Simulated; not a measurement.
Which method gave which barrier?

Saddle point of CH$_{7}$BO$_{2}$, singlet (CH₅BO ([BH2][O][CH3]) + H₂O → BH₃O ([BH2][OH]) + CH₄O ([CH3][OH]) (still joined by a long B–O bond); bonds formed: B1–O7, O2–H6; bonds broken: H6–O7; bonds weakened to dative contacts: B1–O2), PBE0-D4/def2-TZVP structure:

```xyz
11
angstrom
B 0.1015 1.0397 0.3323
O 0.2254 -0.4981 0.4125
C -0.8520 -1.2983 -0.0374
H -0.9320 1.3799 -0.1803
H 0.4302 1.5714 1.3605
H 1.0697 -0.0971 -0.3987
O 1.2721 1.0452 -0.7149
H -1.2311 -0.9500 -1.0030
H -0.5060 -2.3292 -0.1262
H -1.6621 -1.2573 0.6929
H 2.0843 1.3939 -0.3376
```

Computed with an electronic-structure code (basis: def2-TZVPP, with def2-QZVPP for the basis limit); correlated methods freeze the cores. Extrapolation: Hartree–Fock as exp(−7.88 √X), correlation as X^−2.97. Four methods, as single points on the PBE0-D4 structures, gave these electronic barriers from the start structure: 10.41, 11.89, 17.91, 27.18 kcal/mol.

Problem. The methods were, in alphabetical order, BHLYP-D4, HF, PBE-D4, PBE0-D4. Which gave which? (Judge from chemistry; the calculation decides.)

Solution. By the calculation: PBE-D4 10.41; PBE0-D4 11.89; BHLYP-D4 17.91; HF 27.18 kcal/mol. For comparison, CCSD(T) at an estimated basis limit (MP2 extrapolated from triple and quadruple zeta, plus CCSD(T) − MP2 in triple zeta) gives 15.01 kcal/mol.

The T1 diagnostic stays at or below 0.013.

Labels in which every atom is bracketed show which atoms are joined, not bond orders.

For scale, one of the runs: CCSD(T)/def2-TZVPP, 222 basis functions, launched by `dft run in.yaml --threads 4 --pin off --events-out ev --progress --plain --max-ram 9574MiB`. Time: 70 s of wall clock on 4 CPU threads of an Arm Neoverse V1; the host was shared. Peak host memory: 3.7 GiB.
